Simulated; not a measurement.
Values are calculated unless marked as measured or tabulated.
Species: Fm73+. Configuration: [Ar] 3d9. Level of theory: Dirac Kohn-Sham, LB94 model potential, spin-unpolarised, spherical densities, finite nucleus; open shells fill j = l - 1/2 first; Fermi nuclear charge, rms radius 5.89 fm (estimated from 0.836 A^(1/3) + 0.57 fm) (a radial shooting solver on a logarithmic mesh with Libxc functionals).

Spin-orbit splittings of the eigenvalues, e(l+1/2) - e(l-1/2), with zeta = 2 splitting/(2l+1) and mean radii in bohr:

shell,occ.,splitting (eV),zeta (eV),<r> j=l-1/2,<r> j=l+1/2
2p,6,5930,3953,0.03927,0.05057
3p,6,1469,979.0,0.1177,0.1364
3d,9,290.4,116.2,0.1165,0.1219

The run behind this took 0.09 s on one thread (processor not recorded).
